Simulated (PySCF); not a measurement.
PySCF job for In(H)(F)2(SH2) (F2H3InS), SMILES S.[F][InH][F] (of its parts, which are bonded in the computed structure), neutral, multiplicity 1, PBE0-D3(BJ)/def2-SVP. Coordinates come from a PBE0-D3(BJ)/def2-SVP optimisation. The def2 effective core potentials stand for the cores of In; spin–orbit coupling is left out.

```python
import numpy as np
from pyscf import gto, scf, dft, df
from pyscf.hessian import thermo

mol = gto.M(
    atom='''
    In    0.61683476   -0.26247734   -0.00000000
    H     1.46013538   -1.73244284    0.00000001
    F     0.34057704    0.92327244    1.56197127
    F     0.34057704    0.92327244   -1.56197127
    S    -2.14016679   -0.20941054    0.00000000
    H    -1.78637839    0.66274861    0.98214076
    H    -1.78637840    0.66274861   -0.98214076
    ''',
    basis='def2-SVP',
    ecp={'In': 'def2-svp'},
    charge=0,
    spin=0,
    max_memory=1600,
    verbose=3,
)
mf = dft.RKS(mol, xc='pbe0').density_fit(auxbasis='def2-universal-jkfit')
mf.disp = 'd3bj'
mf.grids.level = 3
mf.conv_tol = 1e-11
mf.max_cycle = 100
mf.kernel()

# [left out here: the lines that compute and print the analytic Hessian (its translational invariance restored by hand, since the grid's response is missing), thermochemistry and intensities]
```

Program output:

```
converged SCF energy = -789.253877452169

WARN: DFTD3 does not support analytical Hessian, using finite difference


WARN: Mole.unit (angstrom) is changed to Bohr

Mode                                 0                   1                   2
Irrep
Freq [cm^-1]                       74.5088            133.9011            154.7495
Reduced mass [au]                   8.4336              8.2990             15.1950
Force const [Dyne/A]                0.0276              0.0877              0.2144
Char temp [K]                     107.2016            192.6539            222.6500
Normal mode                   x     y     z       x     y     z       x     y     z
       0  In                -0.00  0.00  0.02    0.03 -0.00  0.00    0.00  0.03 -0.00
       1   H                -0.00 -0.00 -0.08    0.20  0.09 -0.00   -0.02  0.02  0.00
       2   F                 0.13  0.01  0.02   -0.12 -0.05  0.01    0.03 -0.10  0.10
       3   F                -0.13 -0.01  0.02   -0.12 -0.05 -0.01    0.03 -0.10 -0.10
       4   S                 0.00 -0.00 -0.08    0.02  0.07 -0.00   -0.04 -0.00  0.00
       5   H                -0.15  0.06 -0.09    0.13  0.03  0.00   -0.10  0.01  0.01
       6   H                 0.15 -0.06 -0.09    0.13  0.03 -0.00   -0.10  0.01 -0.01
Mode                                 3                   4                   5
Irrep
Freq [cm^-1]                      183.6237            295.2596            398.5329
Reduced mass [au]                  18.1699              1.0543              1.1272
Force const [Dyne/A]                0.3610              0.0542              0.1055
Char temp [K]                     264.1936            424.8129            573.4001
Normal mode                   x     y     z       x     y     z       x     y     z
       0  In                 0.04 -0.00  0.00   -0.00  0.00 -0.00    0.00  0.00  0.02
       1   H                -0.03 -0.04 -0.00   -0.00  0.00 -0.09   -0.00 -0.00 -0.85
       2   F                -0.00  0.01 -0.03   -0.01 -0.02  0.01   -0.02 -0.01 -0.04
       3   F                -0.00  0.01  0.03    0.01  0.02  0.01    0.02  0.01 -0.04
       4   S                -0.15  0.00 -0.00   -0.00 -0.00  0.03    0.00  0.00  0.01
       5   H                -0.11 -0.01 -0.01    0.11  0.50 -0.46   -0.27  0.03  0.07
       6   H                -0.11 -0.01  0.01   -0.11 -0.50 -0.46    0.27 -0.03  0.07
Mode                                 6                   7                   8
Irrep
Freq [cm^-1]                      428.2179            490.4251            502.0923
Reduced mass [au]                   1.1119              1.1044              1.1182
Force const [Dyne/A]                0.1201              0.1565              0.1661
Char temp [K]                     616.1103            705.6125            722.3990
Normal mode                   x     y     z       x     y     z       x     y     z
       0  In                 0.01  0.01 -0.00   -0.00  0.00 -0.00    0.00  0.00 -0.00
       1   H                -0.81 -0.46  0.00   -0.19 -0.10  0.00    0.00  0.00  0.45
       2   F                -0.03 -0.01 -0.01    0.01  0.01  0.03   -0.01 -0.04 -0.03
       3   F                -0.03 -0.01  0.01    0.01  0.01 -0.03    0.01  0.04 -0.03
       4   S                 0.03 -0.00 -0.00   -0.04 -0.01  0.00    0.00  0.00  0.02
       5   H                -0.10  0.04 -0.00    0.61 -0.23 -0.01   -0.56  0.17  0.05
       6   H                -0.10  0.04  0.00    0.61 -0.23  0.01    0.56 -0.17  0.05
Mode                                 9                  10                  11
Irrep
Freq [cm^-1]                      585.2225            593.5909           1204.6729
Reduced mass [au]                  11.8574              6.3249              1.0378
Force const [Dyne/A]                2.3927              1.3130              0.8874
Char temp [K]                     842.0049            854.0452           1733.2560
Normal mode                   x     y     z       x     y     z       x     y     z
       0  In                -0.01  0.03  0.00    0.00 -0.00  0.04    0.00 -0.00  0.00
       1   H                 0.02  0.04  0.00   -0.00 -0.00  0.11   -0.00 -0.00 -0.00
       2   F                 0.02 -0.09 -0.12    0.02 -0.08 -0.11    0.00  0.00 -0.00
       3   F                 0.02 -0.09  0.12   -0.02  0.08 -0.11    0.00  0.00  0.00
       4   S                 0.00  0.00 -0.00   -0.00 -0.00 -0.00    0.01  0.03 -0.00
       5   H                 0.13 -0.04 -0.00    0.22 -0.07 -0.02   -0.16 -0.47  0.48
       6   H                 0.13 -0.04  0.00   -0.22  0.07 -0.02   -0.16 -0.47 -0.48
Mode                                12                  13                  14
Irrep
Freq [cm^-1]                     1897.8765           2632.8233           2648.4090
Reduced mass [au]                   1.0162              1.0359              1.0398
Force const [Dyne/A]                2.1565              4.2306              4.2971
Char temp [K]                    2730.6217           3788.0466           3810.4709
Normal mode                   x     y     z       x     y     z       x     y     z
       0  In                -0.00  0.01 -0.00    0.00  0.00  0.00    0.00  0.00 -0.00
       1   H                 0.49 -0.86  0.00   -0.00 -0.00 -0.00   -0.00 -0.00  0.00
       2   F                -0.00  0.00 -0.00    0.00 -0.00 -0.00   -0.00  0.00  0.00
       3   F                -0.00  0.00  0.00    0.00 -0.00  0.00    0.00 -0.00  0.00
       4   S                -0.00  0.00 -0.00   -0.01 -0.03 -0.00   -0.00 -0.00  0.03
       5   H                 0.00 -0.00 -0.00    0.16  0.44  0.51   -0.16 -0.45 -0.50
       6   H                 0.00 -0.00  0.00    0.16  0.44 -0.51    0.16  0.45 -0.50
temperature 298.1500 [K]
pressure 101325.00 [Pa]
Rotational constants [GHz] 3.60511 2.03609 1.69977
Symmetry number 1
Zero-point energy (ZPE) 0.02785 [Eh]   73115.194 [J/mol]
                           tot       elec      trans        rot        vib
Entropy [J/mol/K]       362.581      0.000    174.046    115.670     72.865
Cv [J/mol/K]             96.307      0.000     12.472     12.472     71.363
Cp [J/mol/K]            104.621      0.000     20.786     12.472     71.363
Internal energy [J/mol]                      3718.434   3718.434  84933.054
Internal energy [Eh]   -789.21870  -789.25388
Enthalpy [J/mol]                             6197.391   3718.434  84933.054
Enthalpy [Eh]          -789.21775
Gibbs free energy [J/mol]                  -45694.540 -30768.525  63208.469
Gibbs free energy [Eh] -789.25893
mode   freq/cm-1   IR/(km/mol)
   1       74.51         0.112
   2      133.90        46.154
   3      154.75        26.738
   4      183.62        19.034
   5      295.26        18.664
   6      398.53        97.797
   7      428.22        79.418
   8      490.43       145.011
   9      502.09         4.991
  10      585.22        30.923
  11      593.59        45.921
  12     1204.67         1.089
  13     1897.88        79.813
  14     2632.82        43.394
  15     2648.41        44.968
max |gradient| / (hartree/bohr): 0.00014406911603142845
APT charges: [ 1.5682 -0.2753 -0.6849 -0.6849 -0.2843  0.1807  0.1807]
```

The run converged.
